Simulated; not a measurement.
The numbers below are computed, except where a source is named.
All-electron atom: neutral vanadium in [Ar] 3d1 4s2 4p2 (not the ground configuration).

Level of theory: scalar-relativistic Kohn-Sham, MS2 meta-GGA, spin-unpolarised, spherical densities, finite nucleus; meta-GGA in the generalised Kohn-Sham scheme; Fermi nuclear charge, rms radius 3.6002 fm (a radial shooting solver on a logarithmic mesh with Libxc functionals).

Energy parts (hartree):
| part | energy |
|---|---|
| total | -948.57165 |
| kinetic | 957.40651 |
| electron-nucleus | -2246.57171 |
| Hartree | 385.31872 |
| exchange-correlation | -44.72517 |

Orbitals (lengths in bohr, moments of r in powers of bohr):
orbital	occ.	eigenvalue (hartree)	<1/r>
1s	2	-198.1980	22.85
2s	2	-23.01810	4.819
2p	6	-19.20847	4.697
3s	2	-3.19337	1.516
3p	6	-2.15367	1.394
3d	1	-0.60095	1.110
4s	2	-0.31382	0.4509
4p	2	-0.13581	0.3691

The highest occupied level is 4p at -3.696 eV. Summed over all electrons, <r^2> = 58.12 bohr^2, which gives a Langevin (diamagnetic) susceptibility term of -46 x 10^-6 cm^3/mol. The electron density at the nucleus is 9959 e/bohr^3 (large components only).

The run behind this took 0.08 s (wall time) on one thread (processor not recorded).
